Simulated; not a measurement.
All-electron atom: Si3+ in [Ne] 3s0.5 3d0.5 (fractional occupations, a model configuration). All-electron calculation, scalar-relativistic Kohn-Sham, HCTH/407, spin-polarised, spherical densities, point nucleus; open shells are filled with parallel spins first. Program: a radial shooting solver on a logarithmic mesh with Libxc functionals.

Local quantities along the radius. ELF = 1/(1 + alpha^2) is the electron localisation function; alpha = (tau - tau_W)/tau_unif compares the Pauli kinetic energy density with that of the uniform gas (summed over spins). tau is taken from the large components.

| r (bohr) | ELF | alpha |
|---|---|---|
| 0.004593 | 1.000 | 0.009034 |
| 0.005839 | 1.000 | 0.009392 |
| 0.007483 | 1.000 | 0.009931 |
| 0.009589 | 1.000 | 0.01071 |
| 0.01229 | 1.000 | 0.01183 |
| 0.01562 | 1.000 | 0.01340 |
| 0.02002 | 1.000 | 0.01584 |
| 0.02565 | 1.000 | 0.01966 |
| 0.03287 | 0.999 | 0.02597 |
| 0.04179 | 0.999 | 0.03667 |
| 0.05355 | 0.997 | 0.05781 |
| 0.06862 | 0.989 | 0.1031 |
| 0.08724 | 0.959 | 0.2062 |
| 0.1118 | 0.813 | 0.4798 |
| 0.1433 | 0.439 | 1.131 |
| 0.1836 | 0.216 | 1.906 |
| 0.2334 | 0.280 | 1.603 |
| 0.2991 | 0.580 | 0.8518 |
| 0.3832 | 0.800 | 0.4996 |
| 0.4911 | 0.866 | 0.3939 |
| 0.6243 | 0.854 | 0.4141 |
| 0.8 | 0.718 | 0.6270 |
| 1.025 | 0.268 | 1.651 |
| 1.314 | 0.069 | 3.675 |
| 1.67 | 0.164 | 2.254 |
| 2.14 | 0.209 | 1.944 |
| 2.743 | 0.093 | 3.132 |
| 3.486 | 0.025 | 6.213 |
| 4.468 | 0.005 | 14.18 |
| 5.725 | 0.001 | 41.73 |
| 7.337 | 0.000 | 218.4 |

On this mesh the ELF has minima near r = 0.21, 1.3 bohr, which separate the shells, and maxima near 0.55 (0.87), 1.9 (0.22).

Run time: the calculation behind this took 0.17 s of wall time on one thread (processor not recorded).
